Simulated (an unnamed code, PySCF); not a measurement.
Isomers of C2H2N2. All species are isolated molecules in the gas phase. Strings in code marks are SMILES.

Quantity: electronic energy of isomers of C2H2N2 relative to `C=NC#N`, in kcal/mol. The restricted reference of `C=NC#N` and `N=C=C=N` is unstable towards unrestricted orbitals.

Level 1: frozen-core CCSD(T)/cc-pVDZ // B3LYP-D3(BJ)/def2-TZVP (unnamed code)
Level 2: PBE-D3(BJ)/def2-TZVP // B3LYP-D3(BJ)/def2-TZVP (PySCF)
Level 3: BP86/6-31G* // B3LYP-D3(BJ)/def2-TZVP (PySCF)
Level 4: PBE/6-31G* // B3LYP-D3(BJ)/def2-TZVP (PySCF)

```json
[
 {"species": "`N=C=C=N`", "level 1": "37.7", "level 2": "26.2", "level 3": "29.9", "level 4": "29.8"},
 {"species": "`[H]/N=c1\\cn1`", "level 1": "38.1", "level 2": "29.8", "level 3": "32.5", "level 4": "31.0"}
]
```
